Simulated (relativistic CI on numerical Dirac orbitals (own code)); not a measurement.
**Level scheme of No⁵⁵⁺**

These numbers are calculated, not measured: Dirac-Coulomb-Breit CI, orbitals from a KLI potential per configuration, QED by a radiative potential, unscaled Slater integrals (own radial code, finite nucleus).

Configurations in the expansion (outside the closed core [Ar] 3d10): 4s2 4p6 4d10 4f, 4s2 4p6 4d9 4f2, 4s2 4p5 4d10 4f2, 4s2 4p6 4d10 5s, 4s2 4p4 4d10 4f3, 4s2 4p6 4d10 5p, 4s 4p6 4d10 4f2, 4s2 4p6 4d9 4f 5s, 4s2 4p6 4d8 4f2 5s, 4s2 4p6 4d10 5d, 4s2 4p6 4d9 5s2, 4s2 4p6 4d9 4f 5p, 4s2 4p6 4d10 5f, 4p6 4d10 4f3, 4s2 4p6 4d9 5s 5p, 4s2 4p6 4d10 5g. Levels of other configurations are missing.

The lowest level is 4s2 4p6 4d10 4f 2F°_5/2, with 100 % of that term; Hund's rules for 4s2 4p6 4d10 4f give 2F° with J = 5/2, in agreement.

```
No.    Configuration  Term     J   E (eV)    %  Next component (%)  Landé g       jj configuration (%)
  1  4s2 4p6 4d10 4f   2F°   5/2    0.000  100                        0.848                4f5/2 (100)
  2  4s2 4p6 4d10 4f   2F°   7/2   27.852  100                        1.135                4f7/2 (100)
  3  4s2 4p6 4d9 4f2    4F   5/2  334.316   36               31 4G    0.895       4d5/2^5 4f5/2^2 (98)
  4  4s2 4p6 4d9 4f2    4F   3/2  334.500   85               11 2D    0.465       4d5/2^5 4f5/2^2 (94)
  5  4s2 4p6 4d9 4f2    4G   7/2  338.366   35               23 2F    0.976       4d5/2^5 4f5/2^2 (96)
  6  4s2 4p6 4d9 4f2    2K  13/2  340.514   45               31 4K    0.972       4d5/2^5 4f5/2^2 (99)
  7  4s2 4p6 4d9 4f2    4H   9/2  342.834   31               24 2G    0.974       4d5/2^5 4f5/2^2 (99)
  8  4s2 4p6 4d9 4f2    2D   5/2  344.348   24               24 4F    1.012       4d5/2^5 4f5/2^2 (96)
  9  4s2 4p6 4d9 4f2    4I  11/2  344.919   31               28 2I    0.967       4d5/2^5 4f5/2^2 (99)
 10  4s2 4p6 4d9 4f2    4D   3/2  348.589   35               18 4F    1.102       4d5/2^5 4f5/2^2 (94)
 11  4s2 4p6 4d9 4f2    4G   7/2  348.958   32               24 2F    1.011       4d5/2^5 4f5/2^2 (97)
 12  4s2 4p6 4d9 4f2    4P   1/2  351.553   55               21 4D    1.788       4d5/2^5 4f5/2^2 (93)
 13  4s2 4p6 4d9 4f2    2H   9/2  352.715   30               25 4H    0.997       4d5/2^5 4f5/2^2 (98)
 14  4s2 4p6 4d9 4f2    4F   7/2  360.644   41               24 4D    1.173   4d5/2^5 4f5/2 4f7/2 (99)
 15  4s2 4p6 4d9 4f2    4F   9/2  364.432   43               38 4G    1.200   4d5/2^5 4f5/2 4f7/2 (95)
 16  4s2 4p6 4d9 4f2    4K  15/2  364.558   70               25 2K    1.081  4d5/2^5 4f5/2 4f7/2 (100)
 17  4s2 4p6 4d9 4f2    4F   5/2  364.952   36               30 2F    1.056   4d5/2^5 4f5/2 4f7/2 (51)
 18  4s2 4p6 4d9 4f2    4F   5/2  365.416   26               21 2D    1.091   4d5/2^5 4f5/2 4f7/2 (53)
 19  4s2 4p6 4d9 4f2    4H  11/2  367.213   51               31 4G    1.149   4d5/2^5 4f5/2 4f7/2 (99)
 20  4s2 4p6 4d9 4f2    2G   7/2  367.752   38               33 4D    1.101   4d5/2^5 4f5/2 4f7/2 (97)
 21  4s2 4p6 4d9 4f2    4H  13/2  368.742   38               33 2I    1.122   4d5/2^5 4f5/2 4f7/2 (99)
 22  4s2 4p6 4d9 4f2    2H   9/2  370.818   45               30 2G    0.997   4d5/2^5 4f5/2 4f7/2 (99)
 23  4s2 4p6 4d9 4f2    2L  17/2  371.224   69               31 4K    1.087   4d5/2^5 4f5/2 4f7/2 (96)
 24  4s2 4p6 4d9 4f2    4D   5/2  371.301   34               30 2F    1.149   4d5/2^5 4f5/2 4f7/2 (95)
 25  4s2 4p6 4d9 4f2    4I  13/2  371.997   41               27 2K    1.056  4d5/2^5 4f5/2 4f7/2 (100)
 26  4s2 4p6 4d9 4f2    2H  11/2  372.630   35               26 2I    1.056   4d5/2^5 4f5/2 4f7/2 (99)
 27  4s2 4p6 4d9 4f2    4G   9/2  372.695   52               21 2H    1.110   4d5/2^5 4f5/2 4f7/2 (98)
 28  4s2 4p6 4d9 4f2    2D   3/2  372.697   58               16 2P    0.934   4d5/2^5 4f5/2 4f7/2 (96)
 29  4s2 4p6 4d9 4f2    2G   7/2  373.046   28               26 2F    1.089   4d5/2^5 4f5/2 4f7/2 (96)
 30  4s2 4p6 4d9 4f2    4D   1/2  374.238   45               41 2P    0.626   4d5/2^5 4f5/2 4f7/2 (98)
```

Energies count from the lowest computed level; ° marks odd parity. Filled j subshells are mostly left out of the jj labels.

The mean weight of the leading LS term, summed over parents, in these 30 levels is 46 %, and that of the leading jj configuration (from the same eigenvectors) 94 %, so jj coupling describes them better and the LS labels are nominal.

At this charge energies of transitions that change n are usually good to better than 1 %, and those within a shell (Δn = 0) to a few per cent.

LS names give the leading component of a level, which can be under half, so a name can repeat, a term be missing and a line seem to break the LS rules.

Time and hardware: the run behind this took 1.1 s of wall time on one thread (processor not recorded).
